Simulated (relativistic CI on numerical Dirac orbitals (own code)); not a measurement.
Radial Dirac CI calculation of Xe II.

Command:

```sh
python run_levels.py task.json out
```

Input:

```
atom Xe  Z=54  charge=1  electrons=53
nucleus A=132  rms_radius_fm=4.7859
hamiltonian dirac-coulomb  breit=on  qed=on  c_scale=1
orbitals kli  potential=per-configuration
slater_scale 1
correlation none
mixing on
grid step=0.0125 r_max=129.7
scf mixing=0.4 start=green max_iterations=89 tolerance=0.01 node_fill=0.05
configurations
  [Kr] 4d10 5s2 5p5
  [Kr] 4d10 5s2 5p4 5d
  [Kr] 4d10 5s 5p6
  [Kr] 4d10 5s2 5p4 6s
  [Kr] 4d10 5s2 5p3 5d2
end
```

Output:

```
SCF 1: [Kr] 4d10 5s2 5p5
 iter      energy (Ha)   residual   last orbital (Ha)
    1     -7440.501203   1.28e+00     -0.92533
    2     -7445.668063   5.01e-01     -0.75478
    3     -7446.376658   1.63e-01     -0.73743
    4     -7446.445151   1.45e-02     -0.76807
    5     -7446.443591   1.60e-02     -0.75835
    6     -7446.444852   4.16e-03     -0.76261
SCF 2: [Kr] 4d10 5s2 5p4 5d
 iter      energy (Ha)   residual   last orbital (Ha)
    1     -7440.208300   1.27e+00     -0.33294
    2     -7445.182146   5.00e-01     -0.27854
    3     -7445.889728   1.64e-01     -0.27540
    4     -7445.957121   1.92e-02     -0.28419
    5     -7445.956678   8.33e-03     -0.28057
SCF 3: [Kr] 4d10 5s 5p6
 iter      energy (Ha)   residual   last orbital (Ha)
    1     -7440.027472   1.27e+00     -0.92533
    2     -7445.126967   4.99e-01     -0.75276
    3     -7445.832665   1.65e-01     -0.73585
    4     -7445.901713   1.58e-02     -0.76511
    5     -7445.900586   1.46e-02     -0.75464
    6     -7445.901570   4.15e-03     -0.75869
SCF 4: [Kr] 4d10 5s2 5p4 6s
 iter      energy (Ha)   residual   last orbital (Ha)
    1     -7440.318496   1.26e+00     -0.35876
    2     -7445.217001   5.01e-01     -0.32736
    3     -7445.933443   1.59e-01     -0.32061
    4     -7445.997791   1.77e-02     -0.32239
    5     -7445.996896   9.70e-03     -0.31961
SCF 5: [Kr] 4d10 5s2 5p3 5d2
 iter      energy (Ha)   residual   last orbital (Ha)
    1     -7439.844431   1.25e+00     -0.33294
    2     -7444.635125   4.97e-01     -0.29319
    3     -7445.347026   1.65e-01     -0.30278
    4     -7445.413590   2.49e-02     -0.31666
    5     -7445.414023   4.13e-03     -0.31343
orbital energies (Ha): 4s -7.7520  4p1/2 -6.0033  4p3/2 -5.5575  4d3/2 -2.7316  4d5/2 -2.6598  5s -1.2137  5p1/2 -0.8114  5p3/2 -0.7626
configuration averages (Ha): Dirac-Coulomb, Breit, QED
  5s2 5p5                      -7446.444852    5.769778    3.845894
  5s2 5p4 5d                   -7445.956678    5.769071    3.845995
  5s 5p6                       -7445.901570    5.769828    3.844680
  5s2 5p4 6s                   -7445.996896    5.769223    3.846193
  5s2 5p3 5d2                  -7445.414023    5.768683    3.846162
levels: no., configuration, term, J, E (cm-1), weight
   1 5s2 5p5                2P*  3/2              0.0  0.98
   2 5s2 5p5                2P*  1/2          10607.0  0.98
   3 5s2 5p4 5d             2S   1/2          92227.0  0.48
   4 5s2 5p4 6s             4P   5/2          94124.2  0.87
   5 5s2 5p4 5d             4D   7/2          96236.1  0.85
   6 5s2 5p4 5d             4D   5/2          96411.2  0.81
   7 5s2 5p4 6s             2P   3/2          96537.9  0.29
   8 5s2 5p4 5d             4D   3/2          97527.8  0.48
   9 5s2 5p4 5d             4D   1/2          98277.6  0.65
  10 5s2 5p4 5d             4F   9/2         101077.1  0.90
  11 5s2 5p4 6s             4P   1/2         103061.4  0.71
  12 5s2 5p4 6s             4P   3/2         104227.4  0.52
  13 5s2 5p4 5d             4F   7/2         104245.2  0.48
  14 5s2 5p4 6s             2P   1/2         106289.5  0.43
lowest total energy -7436.872271 Ha
end: converged
```

Against the reference input this run has: SCF tolerance 0.01. The reference run ends at -7436.872543 Ha with Breit and QED terms. The iteration limit was 89 against 150. This setting is bad on purpose; its numbers may not be properties of the ion.

With so few configurations and no correlation, terms lie too far apart (by 10 to 50 % or more near neutrality), their order can be wrong, and levels of other configurations are missing.
